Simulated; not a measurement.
The arsenic ion As26+, 7 electrons, occupied as [He] 2s2 2p3 (the NIST ground configuration). Method: Dirac Kohn-Sham, RPBE, spin-unpolarised, spherical densities, finite nucleus; open shells fill j = l - 1/2 first; Fermi nuclear charge, rms radius 4.0968 fm; computed with a radial shooting solver on a logarithmic mesh with Libxc functionals.

Radial electron density D(r) = 4 pi r^2 rho(r):

| r (bohr) | D(r) (e/bohr) |
|---|---|
| 0.002346 | 1.731 |
| 0.002935 | 2.572 |
| 0.003642 | 3.733 |
| 0.004521 | 5.357 |
| 0.00561 | 7.580 |
| 0.007019 | 10.67 |
| 0.008711 | 14.51 |
| 0.01081 | 19.20 |
| 0.01342 | 24.58 |
| 0.01679 | 30.41 |
| 0.02083 | 35.44 |
| 0.02586 | 38.81 |
| 0.03209 | 39.46 |
| 0.04015 | 36.72 |
| 0.04983 | 31.53 |
| 0.06185 | 26.00 |
| 0.07676 | 22.86 |
| 0.09603 | 23.70 |
| 0.1192 | 26.92 |
| 0.1479 | 28.42 |
| 0.1836 | 24.80 |
| 0.2278 | 16.63 |
| 0.285 | 7.794 |
| 0.3538 | 2.513 |
| 0.4391 | 0.4997 |
| 0.5449 | 0.05448 |
| 0.6817 | 0.002503 |

D(r) has 2 maxima, at r = 0.0301, 0.143 bohr, and minima at 0.0818 bohr, inside which lie 2.26 electrons.

Run time: the calculation behind this needed 0.05 s on one thread (processor not recorded).
